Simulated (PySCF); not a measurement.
# Vibration and rotation of GeAt⁺

RHF-CCSD(T) constants of GeAt⁺, ¹Σ⁺ (singlet), closed shell (PySCF, scalar-relativistic core potentials, basis sets Ge cc-pVDZ-PP with ECP10, At cc-pVDZ-PP with ECP60; masses 73.9212 and 209.9871 u):

- ωe: 263.4 cm⁻¹
- ωexe: 0.472 cm⁻¹
- Be: 0.048636 cm⁻¹
- αe: 0.000120 cm⁻¹
- D (centrifugal): 6.63e-09 cm⁻¹

Question: Estimate the standard entropy (1 bar) and heat capacity of the ideal gas at 1000 K, rigid rotor with B0 and harmonic oscillator at the fundamental.

Answer: Translation (Sackur–Tetrode, M = 283.91 u): 204.5 J/(mol K). Rotation: q = kT/(σB0) = 14300 with σ = 1, 87.9. Vibration: x = hcν0/kT = 0.378, 16.46. S° = 308.8 J/(mol K); Cp = 7R/2 + 8.22 = 37.3 J/(mol K).

Correlated steps freeze 8 core orbitals. These are scalar-relativistic numbers at best; spin–orbit coupling would shift them, the dissociation energy most. The CCSD T1 diagnostic is raised, a sign that a single reference may not be enough here.
